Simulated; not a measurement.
The numbers below are computed, except where a source is named.
Initial-state core-level shifts of the dubnium ion Db+ when its valence configuration changes from [Rn] 5f14 6d2 7s2. Level of theory: Dirac Kohn-Sham, PBEsol, spin-unpolarised, spherical densities, point nucleus; open shells fill j = l - 1/2 first (a radial shooting solver on a logarithmic mesh with Libxc functionals). Shifts are changes of the shell-averaged eigenvalues in eV (positive: less bound).

valence	3p	4p	4d	5p
5f14 6d1 7s2 7p1	-3.034	-3.030	-3.032	-3.037
5f13 6d2 7s2 7p1	-10.362	-10.251	-10.243	-9.826
5f14 6d1.5 7s2 7p0.5	-1.502	-1.500	-1.501	-1.505
5f14 6d2 7s1 7p1	-1.165	-1.169	-1.169	-1.167
5f12 6d4 7s2	-14.671	-14.431	-14.407	-13.482
5f14 6d2 7p2	-2.291	-2.298	-2.298	-2.295
5f11 6d4 7s2 7p1	-25.722	-25.290	-25.251	-23.696
5f14 6d3 7s1	+1.701	+1.696	+1.698	+1.709
5f12 6d4 7s1 7p1	-15.802	-15.566	-15.542	-14.614

Run times: 10 timed runs behind this took 0.25 to 0.28 s of wall time each (median 0.27 s), on one thread (processor not recorded).
